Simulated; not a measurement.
A set of 12 reactions (ligand exchange), with CCSD(T)/CBS values in kJ/mol:

```json
{"reaction": "`CCBO[SiH3]` + `O[SiH](Br)O[SiH3]` → `[SiH3]O[SiH](Br)O[SiH3]` + `CCBO`", "ΔE": "-20.9"}
{"reaction": "`C[O][AlH][SiH2][SiH3]` + `O=C(O)O` → `O=C(O)O[SiH2][SiH3]` + `C[O][AlH2]`", "ΔE": "-61.6"}
{"reaction": "`C[SiH2]O` + `[AsH3]` → `O[SiH2][AsH2]` + CH₄", "ΔE": "-29.8"}
{"reaction": "`FC([SiH3])(Cl)Br` + `[OH][InH2]` → `[SiH3][O][InH2]` + `FC(Cl)Br`", "ΔE": "-119.2"}
{"reaction": "`C[Si](F)(F)[SiH3]` + `BN[SiH2]Cl` → `BN([SiH3])[SiH2]Cl` + `C[SiH](F)F`", "ΔE": "-53.7"}
{"reaction": "`[AlH2][SiH2][SiH2][SiH3]` + `C[SiH2]BN` → `C[SiH2]B[NH][AlH2]` + `[SiH3][SiH2][SiH3]`", "ΔE": "-49.5"}
{"reaction": "`O=C/N=C\\[SiH3]` + `C[O][In]([OH])[OH]` → `C[O][In]([OH])[O][SiH3]` + `C=NC=O`", "ΔE": "-113.7"}
{"reaction": "`NB1NCO1` + H–F → `FB1NCO1` + NH₃", "ΔE": "-44.6"}
{"reaction": "`C[SiH](F)O[SiH2]O` + PH₃ → `C[SiH](F)P` + `O[SiH2]O`", "ΔE": "115.9"}
{"reaction": "`[SiH3]N[SiH2][SiH2]Cl` + `C=C=N` → `C=C=N[SiH2]Cl` + `[SiH3]N[SiH3]`", "ΔE": "-75.0"}
{"reaction": "`[SiH3][CH2][GaH2]` + `N=C1C[SiH2]1` → `[SiH3]/N=C1\\C[SiH2]1` + `[CH3][GaH2]`", "ΔE": "-23.1"}
{"reaction": "`F[SiH2]C(F)Cl` + `O[SiH](F)F` → `F[SiH2]O[SiH](F)F` + `FCCl`", "ΔE": "-148.8"}
```

Isolated molecules relaxed with PBE0-D4/def2-TZVP; ΔE leaves out vibrations. CCSD(T)/CBS is the MP2 limit (def2-TZVPP, def2-QZVPP) plus CCSD(T) − MP2 in def2-TZVPP, frozen cores. This one scheme is used for every species. Double bonds are as drawn, so ΔE can hold a change between cis and trans. DFT in def2-TZVPP. B3LYP here is the variant with VWN-RPA as its local correlation; programs differ in this. Elements past krypton have def2 core potentials. For As, Br, Ga, In outer-core shells are correlated without core-valence functions, which leaves a few kJ/mol of doubt a bond. Scalar relativity is left out up to krypton. Each species was taken in one conformer, which may not be the lowest. Close contacts that the SMILES don't draw, and that count in the energies: H···Al 2.01 Å in `[AlH2][SiH2][SiH2][SiH3]`.

Problem. Give the mean, mean absolute and largest difference (level minus CCSD(T)/CBS, kJ/mol) for: PBE-D4, PBE0-D4, B3LYP-D4, B2PLYP, PBE, r2SCAN, PBE0, HF/def2-TZVPP, MP2/def2-TZVPP, CCSD/def2-TZVPP, SCS-MP2/def2-QZVPP, HF/CBS(def2), MP2/CBS(def2), CCSD/CBS(def2). (Best estimate.)

Solution. The calculation gave: 
```tsv
level	mean	mean absolute	largest
PBE-D4	10.4	14.8	25.9
PBE0-D4	6.6	9.3	20.3
B3LYP-D4	-0.3	2.7	-7.3
B2PLYP	-2.9	4.7	-9.8
PBE	9.9	14.9	29.4
r2SCAN	2.4	5.0	12.1
PBE0	6.2	9.3	20.8
HF/def2-TZVPP	-13.3	19.2	-36.3
MP2/def2-TZVPP	-4.0	4.6	-12.8
CCSD/def2-TZVPP	-2.0	3.9	-9.5
SCS-MP2/def2-QZVPP	-5.8	7.2	-14.1
HF/CBS(def2)	-14.4	20.7	-38.2
MP2/CBS(def2)	-3.6	4.3	-11.9
CCSD/CBS(def2)	-1.6	2.5	-5.6
```

The largest T1 diagnostic in the set is 0.017, for `C[O][In]([OH])[OH]` (customary mark 0.02).

CCSD(T)/CBS is a level of theory with its own doubt, and the functionals carry their triple-zeta basis error, so these figures describe this set and don't rank the functionals.

Wall times of runs on species here (2 to 14 atoms): PBE-D4/def2-TZVPP single point (48 runs), 0.2 to 9 s each on 2 to 4 threads, plus one NVIDIA H100 GPU for 3 of the runs; PBE0-D4/def2-TZVPP single point (48 runs), 0.15 to 12 s each on 2 to 4 threads, plus one NVIDIA H100 GPU for 3 of the runs; CCSD(T)/def2-QZVPP single point (10 runs), 0.75 s to 2.5 min each on 2 to 4 threads, plus one NVIDIA H100 GPU for 3 of the runs; MP2/def2-QZVPP single point (38 runs), 3.3 to 62 s each on 2 to 4 threads, plus one NVIDIA H100 GPU for 5 of the runs; CCSD(T)/def2-TZVPP single point (48 runs), 0.25 s to 13 min each on 2 to 4 threads, plus one NVIDIA H100 GPU for 7 of the runs; PBE0-D4/def2-TZVP vibrational analysis (38 runs), 1.2 s to 4 min each on 2 to 4 threads. They ran on various AMD EPYC, Arm Neoverse and Intel Xeon processors (where recorded). Some hosts and some GPUs were shared with other jobs. The program was a development build.
